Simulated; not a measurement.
Reaction (cleavage of the Ga–Ga bond): `C[O][Ga]([F])[GaH2]` + NH₃ → `C[O][Ga]([NH2])[F]` + `[GaH3]`

Calculated with an electronic-structure code (gas phase, PBE0-D4/def2-TZVP geometries, no zero-point term in ΔE). CCSD(T)/CBS adds triple-zeta CCSD(T) − MP2 to the extrapolated MP2 energy (def2 sets, frozen cores). This one scheme is used for every species. DFT in def2-TZVPP. For Ga outer-core shells are correlated without core-valence functions, which leaves a few kJ/mol of doubt a bond. Scalar relativity is left out up to krypton. Each species was taken in one conformer, which may not be the lowest.

| level | ΔE (kJ/mol) |
| --- | --- |
| r2SCAN-D4 | 23.6 |
| PBE0-D4 | 29.1 |
| PBE0 | 28.1 |
| MP2/def2-TZVPP | 11.3 |
| HF/def2-QZVPP | 3.3 |
| MP2/def2-QZVPP | 13.7 |
| SCS-MP2/def2-QZVPP | 11.0 |
| MP2/CBS(def2) | 15.9 |

Question: What does CCSD(T)/CBS give? (An estimate is asked.)

Answer: the program gave: +20.4 kJ/mol. The listed levels differ from it by 3.2, 8.7, 7.7, -9.1, -17.1, -6.7, -9.4, -4.5 kJ/mol.

Largest T1 diagnostic among the species: 0.015.

In def2-TZVPP, CCSD(T) changes the Hartree–Fock value by +11.8 kJ/mol (the triples alone add +1.7 kJ/mol) and MP2 changes it by +7.2 kJ/mol. From PBE to PBE0 (25 % exact exchange), in def2-TZVPP and without D4, ΔE moves by −8.1 kJ/mol.

CCSD(T)/CBS has its own doubt, a few kJ/mol and more with outer-core shells, so smaller differences from it don't rank the levels.

Wall times of runs on species here (4 to 10 atoms): PBE0-D4/def2-TZVPP single point (4 runs), 0.46 to 7.5 s each; CCSD(T)/def2-QZVPP single point (2 runs), 10 to 29 s each. They ran on 2 threads of AMD EPYC 7R13 (where recorded). Some hosts were shared with other jobs. The program was a development build.
